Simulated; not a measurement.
Computed with an electronic-structure code on PBE0-D4/def2-TZVP structures; ΔE is electronic, products minus reactants. CBS: MP2 limit from def2 TZ/QZ plus the TZ coupled-cluster correction, frozen cores. This one scheme is used for every species. Functionals use def2-TZVPP. B3LYP here is the variant with VWN-RPA as its local correlation; programs differ in this. For Se outer-core shells are correlated without core-valence functions, which leaves a few kJ/mol of doubt a bond. Scalar relativity is left out up to krypton. Each species was taken in one conformer, which may not be the lowest.

Consider the ligand exchange at the Si–Se bond: `NC[Se][SiH3]` + `BN[SiH2]C` → `BN([SiH3])[SiH2]C` + `NC[SeH]`.

| level | ΔE (kcal/mol) | difference from CCSD(T)/CBS |
| --- | --- | --- |
| PBE-D4 | 9.0 | 2.4 |
| r2SCAN-D4 | 7.8 | 1.2 |
| B3LYP-D4 | 6.6 | 0.0 |
| BHLYP-D4 | 6.0 | -0.6 |
| B2PLYP | 6.8 | 0.2 |
| revPBE | 9.6 | 3.0 |
| PBE0 | 8.9 | 2.3 |
| r2SCAN0 | 7.9 | 1.3 |
| CAM-B3LYP | 6.3 | -0.3 |
| MP2/def2-SVP | 8.2 | 1.6 |
| CCSD(T)/def2-SVP | 7.4 | 0.8 |
| HF/def2-TZVPP | 5.2 | -1.4 |
| CCSD(T)/def2-TZVPP | 6.0 | -0.6 |
| MP2/def2-QZVPP | 6.8 | 0.2 |
| MP2/CBS(def2) | 7.2 | 0.6 |
| CCSD/CBS(def2) | 6.3 | -0.3 |
| CCSD(T)/CBS | 6.6 | 0 |

**Question.** What do rigid-rotor, harmonic-oscillator terms from PBE0-D4/def2-TZVP frequencies (298.15 K, 1 bar) make of the CCSD(T)/CBS value? (Best estimate.)

**Answer.** The program gave: ΔZPE = -2.3 kcal/mol, ΔH = +4.5 kcal/mol, ΔS = 5 J/(mol·K), ΔG = +4.1 kcal/mol. Modes under 50 cm⁻¹ make the entropy rough.

Largest T1 diagnostic among the species: 0.012.

In def2-TZVPP, CCSD(T) changes the Hartree–Fock value by +0.8 kcal/mol (the triples alone add +0.3 kcal/mol) and MP2 changes it by +1.4 kcal/mol. At CCSD(T), def2-SVP lies +0.8 kcal/mol from the extrapolated value and def2-TZVPP −0.6 kcal/mol. From BLYP to BHLYP (50 % exact exchange), in def2-TZVPP and without D4, ΔE moves by −1.2 kcal/mol.

CCSD(T)/CBS has its own doubt, a few kJ/mol and more with outer-core shells, so smaller differences from it don't rank the levels.

Wall-clock times of runs on species here (8 to 15 atoms): PBE-D4/def2-TZVPP single point (4 runs), 2.8 to 4.6 s each on 2 to 4 threads, plus one NVIDIA H100 GPU for one of the runs; PBE0-D4/def2-TZVP vibrational analysis (4 runs), 90 s to 3.8 min each on 2 to 4 threads, plus one NVIDIA H100 GPU for one of the runs. They ran on various AMD EPYC and Arm Neoverse processors (where recorded). Some hosts and some GPUs were shared, so the times are rough. The program was a development build.
